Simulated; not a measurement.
Ds, 110 electrons, occupied as [Rn] 5f14 6d8 7s2 (a chosen configuration; the ground configuration is not known). Calculated with a radial shooting solver on a logarithmic mesh with Libxc functionals: scalar-relativistic Kohn-Sham, LDA (Slater exchange, Perdew-Zunger correlation), spin-unpolarised, spherical densities, finite nucleus; Fermi nuclear charge, rms radius 6.05 fm (estimated from 0.836 A^(1/3) + 0.57 fm). Some entries of the table are withheld. Estimate them.

orbital,occ.,eigenvalue (eV),<r^2> (bohr^2),<1/r> (bohr^-1)
1s,2,-182788.6,0.0001502,178.3
2s,2,-36873.49,0.002188,42.13
2p,6,-28084.48,0.002233,30.60
3s,2,-9826.603,0.01420,15.09
3p,6,-7475.240,0.01681,11.96
3d,10,-5987.670,0.01432,10.80
4s,2,-2771.067,0.06354,6.605
4p,6,-2009.477,0.07964,5.421
4d,10,-1443.529,0.08588,4.856
4f,14,-909.5155,0.07806,4.502
5s,2,-701.3354,0.2466,3.125
5p,6,-448.5313,(1),2.570
5d,10,-244.3620,0.4267,2.188
6s,2,-120.0623,1.056,1.398
5f,14,-57.4167,0.6604,1.730
6p,6,(2),1.684,1.071
7s,2,-8.7412,7.707,0.4871
6d,8,-6.8626,4.258,0.6871

Answer. 
(1) 5p <r^2> (bohr^2): 0.3294
(2) 6p eigenvalue (eV): -54.4110

Time and hardware: the calculation behind this took 0.25 s on one thread (processor not recorded).
